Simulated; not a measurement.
System: Al₂H₆, charge 0, singlet. Al2H6 (SMILES [AlH3].[AlH3]).
B3LYP-D3(BJ)/def2-TZVP minimum from the program:
```xyz
8

Al     1.3033    -0.0050    -0.0012
Al    -1.3033     0.0050     0.0012
H      0.0044     1.1447    -0.0016
H      1.9950    -0.0056     1.4092
H      1.9924    -0.0096    -1.4129
H     -0.0044    -1.1447     0.0016
H     -1.9924     0.0096     1.4129
H     -1.9950     0.0056    -1.4092
```
Charge 0, spin multiplicity 1.

Total energies in cc-pV(T+d)Z, 12 correlated electrons, 10 frozen orbitals. Radicals and triplets start from unrestricted determinants; spin-orbit coupling is neglected. Correlated methods leave the cores frozen. No relativity.

| method | program | energy (Eh) | minus CCSDT(Q) (mEh) |
|---|---|---|---|
| HF | unnamed code | -487.33735 | 252.90 |
| MP2 | unnamed code | -487.53867 | 51.57 |
| CCSD | unnamed code | -487.58410 | 6.15 |
| CCSD(T) | unnamed code | -487.58904 | 1.21 |
| CCSDT(Q) | unnamed code | -487.59024 | 0.00 |

Rough core times of the program's runs on a shared machine: CCSD(T) under 20 s, CCSDT(Q) 20 min.
